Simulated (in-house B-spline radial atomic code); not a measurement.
## RPA and G0W0 on Hartree-Fock: Fl²⁺

Configuration [Rn] 5f14 6d10 7s2, mean-field start Hartree-Fock. Computed with an all-electron radial atomic-structure program (B-spline basis): all electrons, scalar-relativistic (spin-free one-electron X2C), finite nucleus, each spin shell either full or empty, empty states to l = 9 with an (l + 1/2)⁻⁴ tail; G0W0 by contour deformation at full frequency.

The configuration is carried over from the isoelectronic series.

Without the two-electron picture change, the correlation of inner shells comes somewhat too large for so heavy an element.

Command:
```bash
python run_gw.py task.json out
```
Settings (radii: box in bohr, nucleus in fm):
```
Z                        114
electrons                112
configuration            [Rn] 5f14 6d10 7s2
hamiltonian              x2c
method                   hf
lmax                     9
rms_radius               6.10357
spin_polarised           False
box_radius               17.55
intervals                68
ion_configuration        [Rn] 5f14 6d10 7s1
```

Time taken, with all properties: 40 s on 1 thread of Arm Neoverse N1, with other jobs on the host.

Energies (hartree):

```
                                     term         value
                         mean-field total  -49345.83003
Hartree-Fock functional on these orbitals  -49345.83003
                      direct second order       -11.721
                    second-order exchange        2.8243
                         SOSEX correction        2.7005
```

(1) What is the RPA correlation energy, and what remains with SOSEX?

Quasi-particle levels (eV):

```
level  occupied  mean field  Σx - vxc     Σc  QP weight     G0W0
   7s       yes      -33.95      0.00      ?          ?        ?
   6d       yes      -39.26      0.00  -0.54      0.957   -39.80
   7p        no     -12.178      0.00  -0.87      0.981  -13.047
```

G0W0 = mean field + (Σx - vxc) + Σc, with Σc (partial-wave tail included) taken at the quasi-particle energy. Only the outer levels were computed. Levels of low weight are left out.

(2) Where does G0W0 put 7s?

(3) What does it cost to remove one electron (to [Rn] 5f14 6d10 7s1) by differences of total energies, each species on its own start (correlation terms add to the Hartree-Fock functional)?

Answers

(1) RPA gives -10.517 hartree (-2.56 eV per electron); RPA + SOSEX gives -7.8163, and the second-order doubles (MP2) -8.8964 hartree. RPA lacks exchange-type terms and so overcorrelates at short range.

(2) At -35.69 eV, with Σc = -1.74 eV and a quasi-particle weight of 0.968.

(3) Hartree-Fock functional 33.41 eV, + RPA 35.44 eV, + RPA + SOSEX 35.03 eV, + second order 36.20 eV.
